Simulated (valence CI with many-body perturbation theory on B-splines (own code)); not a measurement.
## E1 line list for No⁹⁵⁺

Calculated by valence CI with perturbative core correlation (CI+MBPT): five valence electrons over a frozen Dirac-Fock core [He], a basis of 9 s, 9 p, 8 d, 6 f, 3 g, 1 h functions for each j, with the one-electron correlation potential Σ1, the two-electron term Σ2, the three-electron term Σ3, Breit, model QED; selected CI, second order for the rest (own B-spline code, finite nucleus).

The last digits are not significant, and no measured levels were compared; by estimate large intervals hold to a few tenths of a per cent, small ones and those within an open d or f shell to about a per cent. Among the levels kept, up to 1500 cm⁻¹ of a level comes from second order outside the variational space, and about a tenth of that is noise between levels of different J, which matters for small intervals.

Lines 51 to 100 of 262 in falling wavelength, among levels below 211370 × 10³ cm⁻¹, chosen from the strongest by gf and those to the six lowest levels. Wavelengths and rates use the calculated energies. Electric multipoles are in the length gauge, E1 and E2 with the static RPA response of the core. Weak lines are less certain than strong ones. Lines between different terms over intervals too small for the method are left out, as are lines whose strength nearly cancels. The highest levels of a list are the least certain.

Levels are named by their leading jj configuration (3d3/2^4 stands for four electrons in 3d with j = 3/2), which in mixed levels can hold well under half, so a name can repeat and another be missing. Letters in brackets count levels of one name in rising energy.

| λ vac (nm) | Upper | Lower | A (s⁻¹) | log gf | Branch % |
| --- | --- | --- | --- | --- | --- |
| 0.5786 | (2s^2 2p1/2 2p3/2 3p3/2) J=7/2 | (2s^2 2p1/2 2p3/2 3s) J=5/2 | 4.62e+13 | 0.27 | 69.2 |
| 0.5784 | (2s 2p1/2^2 2p3/2 3p3/2) J=7/2 | (2s 2p1/2^2 2p3/2 3s) J=5/2 | 4.28e+13 | 0.24 | 77.2 |
| 0.5784 | (2s^2 2p1/2 2p3/2 3d3/2) J=1/2 [a] | (2s^2 2p1/2 2p3/2 3p1/2) J=1/2 | 2.92e+13 | -0.53 | 2.0 |
| 0.5774 | (2s^2 2p1/2 2p3/2 3p3/2) J=5/2 [a] | (2s^2 2p1/2 2p3/2 3s) J=3/2 [a] | 4.52e+13 | 0.13 | 74.8 |
| 0.5764 | (2s^2 2p1/2 2p3/2 3d3/2) J=5/2 [b] | (2s^2 2p1/2 2p3/2 3p1/2) J=5/2 | 9.59e+12 | -0.54 | 0.1 |
| 0.5753 | (2s 2p1/2^2 2p3/2 3p3/2) J=1/2 [a] | (2s 2p1/2^2 2p3/2 3s) J=3/2 [a] | 3.78e+13 | -0.43 | 2.7 |
| 0.5752 | (2s^2 2p1/2 2p3/2 3d3/2) J=3/2 [b] | (2s^2 2p1/2 2p3/2 3p1/2) J=5/2 | 6.93e+12 | -0.86 | 0.1 |
| 0.5751 | (2s^2 2p1/2 2p3/2 3p3/2) J=3/2 [a] | (2s^2 2p1/2 2p3/2 3s) J=3/2 [a] | 4.03e+12 | -1.10 | 6.2 |
| 0.5743 | (2s^2 2p1/2 2p3/2 3d3/2) J=5/2 [b] | (2s^2 2p1/2 2p3/2 3p1/2) J=3/2 [a] | 3.00e+12 | -1.05 | 0.0 |
| 0.5742 | (2s 2p1/2^2 2p3/2 3p3/2) J=3/2 [b] | (2s 2p1/2^2 2p3/2 3s) J=3/2 [b] | 2.09e+13 | -0.38 | 2.1 |
| 0.5730 | (2s^2 2p1/2 2p3/2 3d3/2) J=3/2 [b] | (2s^2 2p1/2 2p3/2 3p1/2) J=3/2 [a] | 6.31e+12 | -0.91 | 0.1 |
| 0.5730 | (2s^2 2p1/2^2 3p3/2) J=3/2 | (2s^2 2p1/2^2 3s) J=1/2 | 4.80e+13 | -0.02 | 82.1 |
| 0.5726 | (2s 2p1/2^2 2p3/2 3p3/2) J=3/2 [a] | (2s 2p1/2^2 2p3/2 3s) J=5/2 | 9.29e+12 | -0.74 | 1.0 |
| 0.5710 | (2s^2 2p1/2 2p3/2 3p3/2) J=3/2 [b] | (2s^2 2p1/2 2p3/2 3s) J=3/2 [b] | 1.07e+13 | -0.68 | 18.3 |
| 0.5695 | (2s^2 2p1/2 2p3/2 3p3/2) J=5/2 [b] | (2s^2 2p1/2 2p3/2 3s) J=3/2 [b] | 2.24e+13 | -0.19 | 16.6 |
| 0.5690 | (2s 2p1/2^2 2p3/2 3p3/2) J=3/2 [b] | (2s 2p1/2^2 2p3/2 3s) J=1/2 | 2.65e+13 | -0.29 | 2.6 |
| 0.5685 | (2s^2 2p1/2 2p3/2 3d3/2) J=1/2 [b] | (2s^2 2p1/2 2p3/2 3p1/2) J=3/2 [a] | 1.07e+13 | -0.98 | 0.1 |
| 0.5679 | (2s^2 2p1/2 2p3/2 3p3/2) J=3/2 [b] | (2s^2 2p1/2 2p3/2 3s) J=1/2 | 1.68e+13 | -0.49 | 28.7 |
| 0.5676 | (2s^2 2p1/2 2p3/2 3p3/2) J=3/2 [b] | (2s^2 2p1/2 2p3/2 3s) J=5/2 | 4.05e+12 | -1.11 | 6.9 |
| 0.5667 | (2s 2p1/2^2 2p3/2 3p3/2) J=1/2 [b] | (2s 2p1/2^2 2p3/2 3s) J=1/2 | 3.76e+13 | -0.44 | 5.6 |
| 0.5661 | (2s^2 2p1/2 2p3/2 3p3/2) J=5/2 [b] | (2s^2 2p1/2 2p3/2 3s) J=5/2 | 2.30e+13 | -0.18 | 17.1 |
| 0.5655 | (2s 2p1/2^2 2p3/2 3p3/2) J=5/2 [a] | (2s 2p1/2^2 2p3/2 3s) J=5/2 | 2.52e+13 | -0.14 | 2.1 |
| 0.5641 | (2s^2 2p1/2 2p3/2 3d5/2) J=7/2 [a] | (2s 2p1/2^2 2p3/2 3s) J=5/2 | 3.66e+12 | -0.85 | 2.8 |
| 0.5639 | (2s^2 2p1/2 2p3/2 3p3/2) J=3/2 [b] | (2s^2 2p1/2 2p3/2 3s) J=3/2 [a] | 1.85e+13 | -0.45 | 31.5 |
| 0.5587 | (2s^2 2p1/2 2p3/2 3p3/2) J=1/2 [b] | (2s^2 2p1/2 2p3/2 3s) J=3/2 [b] | 3.86e+13 | -0.44 | 47.9 |
| 0.5558 | (2s^2 2p1/2 2p3/2 3p3/2) J=1/2 [b] | (2s^2 2p1/2 2p3/2 3s) J=1/2 | 1.40e+13 | -0.89 | 17.3 |
| 0.5497 | (2s 2p1/2^2 2p3/2 3p3/2) J=5/2 [b] | (2s 2p1/2^2 2p3/2 3s) J=3/2 [a] | 5.28e+12 | -0.84 | 0.4 |
| 0.5406 | (2s 2p1/2^2 2p3/2 3p3/2) J=1/2 [b] | (2s 2p1/2^2 2p3/2 3s) J=3/2 [a] | 8.10e+12 | -1.15 | 1.2 |
| 0.2231 | (2s^2 2p1/2^2 4p1/2) J=1/2 | (2s^2 2p1/2^2 3d3/2) J=3/2 | 1.24e+14 | -0.73 | 24.8 |
| 0.2207 | (2s^2 2p1/2^2 4s) J=1/2 | (2s^2 2p1/2^2 3p3/2) J=3/2 | 3.35e+14 | -0.31 | 45.2 |
| 0.2089 | (2s^2 2p1/2^2 4p3/2) J=3/2 | (2s^2 2p1/2^2 3d5/2) J=5/2 | 4.98e+13 | -0.88 | 28.2 |
| 0.2045 | (2s^2 2p3/2^3) J=3/2 | (2s 2p1/2^2 2p3/2^2) J=1/2 | 4.84e+11 | -2.92 | 7.0 |
| 0.2001 | (2s^2 2p1/2^2 4f5/2) J=5/2 | (2s^2 2p1/2^2 3d5/2) J=5/2 | 7.03e+13 | -0.60 | 6.1 |
| 0.1989 | (2s^2 2p3/2^3) J=3/2 | (2s 2p1/2^2 2p3/2^2) J=5/2 | 5.38e+11 | -2.89 | 7.7 |
| 0.1975 | (2s^2 2p1/2^2 4f7/2) J=7/2 | (2s^2 2p1/2^2 3d5/2) J=5/2 | 1.14e+15 | 0.73 | 95.7 |
| 0.1891 | (2s^2 2p1/2^2 4d3/2) J=3/2 | (2s^2 2p1/2^2 3p3/2) J=3/2 | 1.07e+14 | -0.64 | 13.3 |
| 0.1870 | (2s^2 2p1/2 2p3/2 3p3/2) J=5/2 [b] | (2s^2 2p1/2^2 3d3/2) J=3/2 | 7.34e+13 | -0.64 | 54.5 |
| 0.1868 | (2s^2 2p1/2^2 4f5/2) J=5/2 | (2s^2 2p1/2^2 3d3/2) J=3/2 | 1.05e+15 | 0.52 | 91.2 |
| 0.1838 | (2s^2 2p1/2^2 4d5/2) J=5/2 | (2s^2 2p1/2^2 3p3/2) J=3/2 | 5.74e+14 | 0.24 | 32.5 |
| 0.1719 | (2s 2p1/2 2p3/2^3) J=3/2 [a] | (2s^2 2p1/2 2p3/2^2) J=1/2 | 2.10e+12 | -2.43 | 0.7 |
| 0.1706 | (2s 2p1/2^2 2p3/2^2) J=5/2 | (2s^2 2p1/2^2 2p3/2) J=3/2 | 9.39e+13 | -0.61 | 99.9 |
| 0.1697 | (2s 2p1/2 2p3/2^3) J=3/2 [a] | (2s^2 2p1/2 2p3/2^2) J=5/2 | 1.04e+13 | -1.75 | 3.5 |
| 0.1693 | (2s 2p1/2 2p3/2^3) J=3/2 [a] | (2s^2 2p1/2 2p3/2^2) J=3/2 | 2.85e+14 | -0.31 | 94.9 |
| 0.1687 | (2s 2p1/2 2p3/2^3) J=5/2 | (2s^2 2p1/2 2p3/2^2) J=5/2 | 2.76e+14 | -0.15 | 93.1 |
| 0.1683 | (2s 2p1/2 2p3/2^3) J=5/2 | (2s^2 2p1/2 2p3/2^2) J=3/2 | 1.89e+13 | -1.32 | 6.4 |
| 0.1680 | (2p1/2^2 2p3/2^3) J=3/2 | (2s 2p1/2^2 2p3/2^2) J=3/2 | 5.87e+14 | 0.00 | 66.2 |
| 0.1680 | (2s 2p1/2 2p3/2^3) J=1/2 | (2s^2 2p1/2 2p3/2^2) J=1/2 | 1.97e+14 | -0.78 | 27.5 |
| 0.1680 | (2s 2p1/2 2p3/2^3) J=3/2 [b] | (2s^2 2p1/2 2p3/2^2) J=1/2 | 1.89e+14 | -0.49 | 26.7 |
| 0.1680 | (2p1/2^2 2p3/2^3) J=3/2 | (2s 2p1/2^2 2p3/2^2) J=1/2 | 1.43e+14 | -0.62 | 16.1 |
| 0.1678 | (2s 2p1/2^2 2p3/2 3p3/2) J=5/2 [b] | (2s^2 2p1/2^2 3p3/2) J=3/2 | 3.79e+14 | -0.02 | 29.9 |

The calculation behind this needed 2.4 min of wall time on one thread of Arm Neoverse V2. The host was shared with other jobs, which can slow a run.
